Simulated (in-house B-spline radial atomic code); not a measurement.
Inner levels of tennessine as electrons are removed. A shift is the extra binding of the orbital against the neutral atom ([Rn] 5f14 6d10 7s2 7p1/2(2) 7p3/2(3)). The density at the nucleus is averaged over the nuclear charge. Computed with a radial B-spline atomic code at the basis-set limit: Dirac-Hartree-Fock, jj configuration that fills j = l - 1/2 first, finite nuclei.

For ions that NIST doesn't list, the configuration is carried over from the isoelectronic series.

A number in brackets counts the electrons of a j subshell.

```csv
ion,configuration,shift of 1s1/2 (eV),radius of 1s1/2 (bohr),Σ<r²> (bohr²),change of density at nucleus (bohr⁻³)
Ts106+,[Ne] 3s1,13257.4,0.008976,0.024003,-2.04834e+06
Ts107+,[He] 2s2 2p6,13674.8,0.008975,0.013985,-3.07875e+06
Ts108+,[He] 2s2 2p1/2(2) 2p3/2(3),14461,0.0089723,0.011799,-3.02215e+06
Ts109+,[He] 2s2 2p1/2(2) 2p3/2(2),15252.5,0.0089696,0.0096486,-2.96501e+06
Ts110+,[He] 2s2 2p1/2(2) 2p3/2(1),16049.5,0.0089668,0.007534,-2.90734e+06
Ts111+,[He] 2s2 2p1/2(2),16851.8,0.008964,0.0054544,-2.84914e+06
Ts112+,[He] 2s2 2p1/2(1),18165.7,0.008953,0.0044157,-3.69893e+06
Ts113+,[He] 2s2,19494.4,0.0089418,0.0034038,-4.57677e+06
Ts114+,[He] 2s1,20484.2,0.008941,0.0018091,-8.43446e+06
Ts115+,1s2,21480.4,0.0089353,0.00023634,-1.23495e+07
Ts116+,1s1,24501.8,0.0088864,0.00011688,-2.85881e+07
```

Cost: 12 timed runs behind this took 0.07 to 2.6 s of wall time each (median 0.15 s), on one thread (processor not recorded).
